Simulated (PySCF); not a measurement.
C3H9As.
Structure used (PBE0-D3(BJ)/def2-SVP), in Å, numbered top down from 1:
```
atom  x, y, z in Å
C1    -1.315   -0.041   -1.076
C2    -0.633   -0.473    0.213
C3     0.860   -0.747    0.074
As4    1.906    0.866   -0.432
H5    -0.892    0.897   -1.469
H6    -2.393    0.119   -0.925
H7    -1.198   -0.805   -1.862
H8    -0.794    0.293    0.993
H9    -1.121   -1.388    0.594
H10    1.039   -1.491   -0.721
H11    1.269   -1.164    1.006
H12    3.253    0.301    0.005
H13    1.707    1.575    0.907
```

Method: PBE0-D3(BJ)/def2-SVP geometry optimisation, gas phase in PySCF.

Take the most abundant isotopes and a rigid rotor. The values belong to one conformer with, in the numbering `[CH3:1][CH2:2][CH2:3][AsH2:4]`, C1–C2–C3–As4 64°, C2–C3–As4–H 162° and 69°.

Question: Give the principal moments of inertia and the rotational constants in MHz.

Answer: Ia = 49.52, Ib = 231.52, Ic = 258.54 u·Å²; 505379 MHz·u·Å²/I gives A = 10205, B = 2183, C = 1955 MHz.

Question: Classify the top.

Answer: A near-prolate asymmetric top: κ = (2 × 2183 − 10205 − 1955)/(10205 − 1955) = -0.94.

Question: What does the inertial defect say?

Answer: Not planar: Δ = Ic − Ia − Ib = -22.50 u·Å². For a rigid frame Δ = −2 Σ m c², so Σ m c² = 11.25 u·Å² lies off the ab plane: 8.22 from hydrogen and 3.03 from heavier atoms. The atom farthest from that plane is 1.49 Å away.

Question: List the rotational levels J(Ka,Kc) to J = 3 (MHz).

Answer: Above 0(0,0):
J = 1: 1(0,1) 4138, 1(1,1) 12160, 1(1,0) 12388
J = 2: 2(0,2) 12408, 2(1,2) 20207, 2(1,1) 20891, 2(2,1) 44957, 2(2,0) 44962
J = 3: 3(0,3) 24802, 3(1,3) 32274, 3(1,2) 33643, 3(2,2) 57370, 3(2,1) 57394, 3(3,1) 98053, 3(3,0) 98053
The levels of one J sum to (2J + 1)J(J + 1)(A + B + C)/3.

Question: Which types of transition are allowed, and where do some lines up to J = 2 fall?

Answer: The dipole components are |μa| = 0.77 D, |μb| = 0.81 D, |μc| = 0.04 D. The squared components, which scale the intensities, stand as 0.91 : 1.00 : 0.00 (a : b : c). Some lines, for components of 0.1 D or more:

```
type  branch         J(Ka,Kc)    MHz  lower level (cm⁻¹)
   a       Q  2(1,1) ← 2(1,2)    684               0.674
   a       R  1(0,1) ← 0(0,0)   4138               0.000
   a       R  2(1,2) ← 1(1,1)   8047               0.406
   b       Q  1(1,0) ← 1(0,1)   8250               0.138
   a       R  2(0,2) ← 1(0,1)   8270               0.138
   b       Q  2(1,1) ← 2(0,2)   8483               0.414
   a       R  2(1,1) ← 1(1,0)   8503               0.413
   b       R  1(1,1) ← 0(0,0)  12160               0.000
   b       R  2(1,2) ← 1(0,1)  16069               0.138
   b       Q  2(2,0) ← 2(1,1)  24071               0.697
   b       Q  2(2,1) ← 2(1,2)  24750               0.674
   b       R  2(2,1) ← 1(1,0)  32569               0.413
   b       R  2(2,0) ← 1(1,1)  32802               0.406
```

Question: Estimate the classical rotational partition function at 10 K, 25 K and 100 K.

Answer: Point group C1, symmetry number σ = 1; q = (√π/σ)·√((kT/h)³/(ABC)), k/h = 20836.6 MHz/K: 808 at 10 K, 3190 at 25 K, 25500 at 100 K.

PBE0-D3(BJ)/def2-SVP frequencies: not computed here. Constants of a rigid frame at the computed geometry: no zero-point averaging, no centrifugal distortion. A rigid rotor knows nothing of internal rotation, which can split or shift real lines. Quadrupole hyperfine structure (75As) is left out.

The run took 20 s of wall time on one thread, Arm Neoverse V2 (aarch64), no GPU, shared host, and the process peaked at 0.51 GiB of memory. That covers the optimisation of the geometry.
